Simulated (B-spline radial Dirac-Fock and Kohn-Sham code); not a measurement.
Form factor and incoherent scattering function of Fm⁴⁰⁺

System: the Fm⁴⁰⁺ ion, configuration [Kr] 4d10 4f14.

Model: Dirac-Fock orbitals of the configuration average with a finite nucleus. Program: a B-spline atomic structure program. f₀ is the Fourier transform of the spherical electron density, S the Waller-Hartree incoherent function, and s = sin θ/λ. The electron scattering factor follows from the Mott-Bethe formula f_e = 0.023934 Å⁻¹·(Z − f₀)/s².

```csv
s (Å⁻¹),f₀,S,f_e (Å)
0,60.000,0.000,–
0.05,59.934,0.046,383.574
0.1,59.738,0.182,96.364
0.15,59.412,0.407,43.175
0.2,58.960,0.718,24.556
0.25,58.386,1.111,15.936
0.3,57.696,1.581,11.250
0.35,56.895,2.123,8.422
0.4,55.992,2.729,6.583
0.45,54.992,3.393,5.320
0.5,53.906,4.109,4.413
0.6,51.511,5.663,3.224
0.7,48.882,7.335,2.497
0.8,46.097,9.073,2.016
0.9,43.233,10.830,1.677
1,40.360,12.573,1.427
1.1,37.542,14.275,1.235
1.2,34.831,15.920,1.083
1.4,29.883,19.007,0.856
1.6,25.717,21.829,0.694
1.8,22.378,24.423,0.573
2,19.798,26.835,0.480
2.5,15.768,32.242,0.323
3,13.510,36.788,0.230
3.5,11.752,40.422,0.172
4,10.124,43.248,0.134
5,7.452,47.275,0.089
6,5.848,50.061,0.063
```

f₀ starts at the number of electrons, 60, and has fallen to half at s ≈ 1.40 Å⁻¹. The sum of ⟨r²⟩ over the electrons is 3.572 bohr². For an ion f_e diverges as s goes to zero, because of the net charge.

Values without a named source are computed, but for edge energies of neutral atoms, which are taken from tables.
